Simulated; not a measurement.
Consider the redistribution: `C[SiH](N)BF` + `B[SiH2]Br` → `FBBr` + `B[SiH2][SiH](C)N`.

Computed with an electronic-structure code on PBE0-D4/def2-TZVP structures; ΔE is electronic, products minus reactants. CCSD(T)/CBS is the MP2 limit (def2-TZVPP, def2-QZVPP) plus CCSD(T) − MP2 in def2-TZVPP, frozen cores. Functionals use def2-TZVPP. For Br outer-core shells are correlated without core-valence functions, which leaves a few kJ/mol of doubt a bond. Scalar relativity is left out up to krypton. One conformer a species, not always the lowest.

| level | ΔE (kcal/mol) |
| --- | --- |
| ωB97X-V | -6.6 |
| ωB97M-V | -7.2 |
| PBE | -11.2 |
| PBE0 | -9.1 |
| SCS-MP2/def2-TZVPP | -6.8 |
| CCSD(T)/def2-TZVPP | -8.6 |
| HF/def2-QZVPP | -1.5 |
| MP2/def2-QZVPP | -8.0 |

What does CCSD(T)/CBS give? (An estimate is asked.)

The calculation gave: -7.6 kcal/mol. The listed levels differ from it by 1.0, 0.4, -3.6, -1.5, 0.8, -1.0, 6.1, -0.4 kcal/mol.

Largest T1 diagnostic among the species: 0.014.

From PBE to PBE0 (25 % exact exchange), in def2-TZVPP and without D4, ΔE moves by +2.0 kcal/mol. The D4 term adds −1.4 kcal/mol with B3LYP and −0.9 kcal/mol with PBE0; it sums over pairs of atoms, weighted by their polarisabilities, and B3LYP, whose exchange is more repulsive, gets the larger term. In def2-TZVPP, CCSD(T) changes the Hartree–Fock value by −7.0 kcal/mol (the triples alone add −1.4 kcal/mol) and MP2 changes it by −7.0 kcal/mol.

B3LYP here is the variant with VWN-RPA as its local correlation; programs differ in this.

CCSD(T)/CBS has its own doubt, a few kJ/mol and more with outer-core shells, so smaller differences from it don't rank the levels.

Wall-clock times of runs on species here (4 to 15 atoms): PBE0-D4/def2-TZVPP single point (4 runs), 1.6 to 3 s each; wB97M-V/def2-TZVPP single point (4 runs), 5.5 to 12 s each; MP2/def2-QZVPP single point (3 runs), 13 to 23 s each; CCSD(T)/def2-TZVPP single point (4 runs), 23 s to 4.3 min each. They ran on 2 to 4 threads of various AMD EPYC and Arm Neoverse processors (where recorded). Some hosts were shared, so the times are rough. The program was a development build.
